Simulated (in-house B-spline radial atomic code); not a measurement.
A run on Cu (an excited or competing configuration) that did not converge. Method: non-relativistic wB97X, spin-polarised, spherical fractional occupations, exact exchange averaged over the configuration, point nucleus; computed with an all-electron radial atomic-structure program (B-spline basis).

Command:
```bash
python run_scf.py task.json out
```
Settings:
```
Z                29
configuration    [Ar] 3d10 5f1
hamiltonian      nr
method           wb97x
spin_polarised   True
exact_exchange   averaged over the configuration
```

First and last ten iterations of the last attempt (damped for 15 steps, keeping 80 % of the old Fock matrix, then DIIS):
```
 iter        energy (Eh)    residual
    1       -1639.524804    3.82e-01
    2       -1639.830150    1.20e-01
    3       -1640.206403    5.91e-02
    4       -1640.289191    4.04e-02
    5       -1640.306001    2.88e-02
    6       -1640.309676    2.12e-02
    7       -1640.311230    1.59e-02
    8       -1640.311948    1.20e-02
    9       -1640.312079    9.10e-03
   10       -1640.312466    6.92e-03
  111       -1640.312545    5.86e-04
  112       -1640.312554    5.11e-04
  113       -1640.312565    5.30e-04
  114       -1640.312542    1.08e-03
  115       -1640.312632    7.54e-04
  116       -1640.312655    9.74e-04
  117       -1640.312735    1.05e-03
  118       -1640.312639    7.91e-04
  119       -1640.312662    1.09e-03
  120       -1640.312657    1.26e-03
 not converged after 120 iterations
```

The smallest residual met was 4.3e-04; the threshold is about 3e-07. No energy from this run should be used. Run time, properties included: 21 s on 1 thread of Arm Neoverse N1, with other jobs on the host.
